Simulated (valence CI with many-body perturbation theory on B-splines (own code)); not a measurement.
**E1 line list for Rg XXXI**

Method: relativistic CI+MBPT: three valence electrons over a frozen Dirac-Fock core [Xe] 4f14 5d10, a basis of 7 s, 7 p, 7 d, 7 f, 4 g, 2 h functions for each j, with the one-electron correlation potential Σ1 (screened to all orders), the two-electron term Σ2, the three-electron term Σ3, Breit, model QED; selected single and double excitations, second order for the rest, scaled by the run's own slope (own B-spline code, finite nucleus).

No measured spectrum was set against this ion. As an estimate, large intervals hold to a few tenths of a per cent, small ones and those within an open d or f shell to about a per cent. Excitations out of the core, of the other parity, are not computed and may begin above about 158 eV (a cautious bound); beyond it only levels of the ground parity were kept, without lifetimes. The start configuration was taken from a lighter ion of the sequence.

Lines 101 to 150 of 582 in falling wavelength, among levels below 1270300 cm⁻¹, chosen from the strongest by gf and those to the six lowest levels. Wavelengths and rates use the calculated energies. Electric multipoles are in the length gauge, E1 and E2 with the static RPA response of the core. Weak lines are less certain than strong ones. Lines between different terms over intervals too small for the method are left out, as are lines whose strength nearly cancels. The highest levels of a list are the least certain.

Levels are named by their leading jj configuration (3d3/2^4 stands for four electrons in 3d with j = 3/2), which in mixed levels can hold well under half, so a name can repeat and another be missing. Letters in brackets count levels of one name in rising energy.

```csv
λ vac (nm),Upper,Lower,A (s⁻¹),S (a.u.)
25.63,(5f5/2 5f7/2 6p1/2) J=7/2 [a],(5f5/2 5f7/2 6s) J=9/2 [b],3.89e+09,2.58e-01
25.61,(5f7/2^2 6p1/2) J=11/2,(5f7/2^2 6s) J=11/2,5.05e+09,5.03e-01
25.57,(5f7/2^2 6p1/2) J=7/2,(5f7/2^2 6s) J=7/2,4.08e+09,2.69e-01
25.54,(5f5/2 5f7/2 6p1/2) J=13/2,(5f5/2 5f7/2 6s) J=11/2 [b],9.09e+09,1.05e+00
25.53,(5f5/2 5f7/2 6p1/2) J=5/2 [b],(5f5/2 5f7/2 6s) J=3/2 [b],2.69e+09,1.33e-01
25.43,(5f7/2^2 6p1/2) J=3/2,(5f7/2^2 6s) J=3/2,2.79e+09,9.07e-02
25.43,(5f5/2^2 6p1/2) J=9/2,(5f5/2^2 6s) J=7/2,9.80e+09,7.95e-01
25.41,(5f5/2 5f7/2 6p1/2) J=5/2 [a],(5f5/2 5f7/2 6s) J=5/2 [a],4.17e+09,2.03e-01
25.40,(5f5/2 5f7/2 6p1/2) J=3/2 [a],(5f5/2 5f7/2 6s) J=5/2 [b],1.07e+10,3.47e-01
25.40,(5f5/2 6s 6p1/2) J=7/2,(5f5/2 6s^2) J=5/2 [a],4.06e+09,2.63e-01
25.40,(5f5/2 5f7/2 6p1/2) J=3/2 [a],(5f5/2 5f7/2 6s) J=3/2 [a],3.91e+09,1.27e-01
25.37,(5f5/2 5f7/2 6p1/2) J=9/2 [a],(5f5/2 5f7/2 6s) J=7/2 [a],8.33e+08,6.72e-02
25.27,(5f5/2 5f7/2 6p1/2) J=9/2 [b],(5f5/2 5f7/2 6s) J=7/2 [b],4.43e+09,3.53e-01
25.24,(5f5/2 6p1/2 6p3/2) J=7/2 [a],(5f5/2 6s 6p3/2) J=9/2,8.40e+08,5.33e-02
25.24,(5f5/2 5f7/2 6p1/2) J=11/2 [a],(5f5/2 5f7/2 6s) J=9/2 [a],6.13e+09,5.84e-01
25.23,(5f5/2 5f7/2 6p1/2) J=3/2 [b],(5f5/2 5f7/2 6s) J=1/2,5.83e+09,1.85e-01
25.21,(5f5/2^2 6p1/2) J=1/2,(5f5/2^2 6s) J=1/2,1.67e+10,2.65e-01
25.21,(5f7/2^2 6p1/2) J=5/2,(5f7/2^2 6s) J=3/2,9.12e+09,4.33e-01
25.21,(5f5/2 5f7/2 6p1/2) J=9/2 [a],(5f5/2 5f7/2 6s) J=9/2 [a],5.76e+09,4.55e-01
25.21,(5f5/2^2 6p1/2) J=5/2,(5f5/2^2 6s) J=3/2,9.48e+09,4.50e-01
25.16,(5f7/2^2 6p1/2) J=9/2,(5f7/2^2 6s) J=7/2,9.83e+09,7.73e-01
25.14,(5f5/2 5f7/2 6p1/2) J=11/2 [b],(5f5/2 5f7/2 6s) J=11/2 [b],5.52e+09,5.20e-01
25.12,(5f7/2^2 6p1/2) J=13/2,(5f7/2^2 6s) J=11/2,9.69e+09,1.06e+00
25.11,(5f5/2 5f7/2 6p1/2) J=7/2 [a],(5f5/2 5f7/2 6s) J=7/2 [a],6.11e+09,3.82e-01
25.06,(5f5/2 5f7/2 6p1/2) J=11/2 [a],(5f5/2 5f7/2 6s) J=11/2 [a],7.21e+09,6.72e-01
25.02,(5f5/2 5f7/2 6p1/2) J=9/2 [a],(5f5/2 5f7/2 6s) J=11/2 [a],8.36e+09,6.47e-01
25.01,(5f5/2 5f7/2 6p1/2) J=13/2,(5f5/2 5f7/2 6s) J=13/2,7.43e+09,8.04e-01
24.99,(5f5/2 6s 6p1/2) J=3/2,(5f5/2 6s^2) J=5/2 [a],4.11e+09,1.27e-01
24.98,(5f5/2^2 6p1/2) J=3/2,(5f5/2^2 6s) J=5/2,1.41e+10,4.35e-01
24.96,(5f5/2 5f7/2 6p1/2) J=7/2 [b],(5f5/2 5f7/2 6s) J=7/2 [b],5.30e+09,3.26e-01
24.96,(5f5/2 5f7/2 6p1/2) J=9/2 [b],(5f5/2 5f7/2 6s) J=9/2 [b],6.39e+09,4.91e-01
24.95,(5f5/2 5f7/2 6p1/2) J=7/2 [a],(5f5/2 5f7/2 6s) J=9/2 [a],2.03e+09,1.24e-01
24.91,(5f5/2 6s 6p1/2) J=5/2 [b],(5f5/2 6s^2) J=5/2 [a],4.28e+09,1.96e-01
24.90,(5f7/2^2 6p1/2) J=11/2,(5f7/2^2 6s) J=13/2,1.25e+10,1.14e+00
24.89,(5f5/2 5f7/2 6p1/2) J=1/2,(5f5/2 5f7/2 6s) J=3/2 [a],5.49e+09,8.36e-02
24.86,(5f7/2^2 6p1/2) J=7/2,(5f7/2^2 6s) J=9/2,1.36e+10,8.23e-01
24.85,(5f5/2 5f7/2 6p1/2) J=5/2 [a],(5f5/2 5f7/2 6s) J=7/2 [a],8.55e+09,3.88e-01
24.85,(5f7/2^2 6p1/2) J=3/2,(5f7/2^2 6s) J=5/2,1.50e+10,4.55e-01
24.83,(5f5/2^2 6p1/2) J=7/2,(5f5/2^2 6s) J=9/2,1.27e+10,7.69e-01
24.81,(5f5/2 6p1/2 6p3/2) J=5/2 [a],(5f5/2 6s 6p3/2) J=3/2,2.26e+09,1.02e-01
24.79,(5f5/2 5f7/2 6p1/2) J=5/2 [b],(5f5/2 5f7/2 6s) J=5/2 [b],7.68e+09,3.46e-01
24.79,(5f5/2 5f7/2 6p1/2) J=5/2 [b],(5f5/2 5f7/2 6s) J=3/2 [a],5.66e+09,2.55e-01
24.71,(5f5/2 5f7/2 6p1/2) J=7/2 [b],(5f5/2 5f7/2 6s) J=5/2 [a],4.35e+09,2.59e-01
24.66,(5f5/2 5f7/2 6p1/2) J=7/2 [b],(5f5/2 5f7/2 6s) J=9/2 [b],4.41e+09,2.61e-01
24.64,(5f5/2 5f7/2 6p1/2) J=3/2 [b],(5f5/2 5f7/2 6s) J=3/2 [b],7.39e+09,2.18e-01
24.64,(5f7/2^2 6p1/2) J=5/2,(5f7/2^2 6s) J=5/2,8.25e+09,3.65e-01
24.63,(5f5/2 5f7/2 6p1/2) J=11/2 [b],(5f5/2 5f7/2 6s) J=13/2,1.25e+10,1.11e+00
24.55,(5f5/2 6p1/2 6p3/2) J=3/2 [a],(5f5/2 6s 6p3/2) J=1/2,3.34e+09,9.76e-02
24.54,(5f5/2^2 6p1/2) J=3/2,(5f5/2^2 6s) J=3/2,3.48e+09,1.02e-01
24.48,(5f7/2^2 6p1/2) J=9/2,(5f7/2^2 6s) J=9/2,7.59e+09,5.49e-01
```

Cost: the calculation behind this took 2.2 min (wall time) on one thread of Intel Xeon at 2.3 GHz. The host was shared with other jobs, which can slow a run.
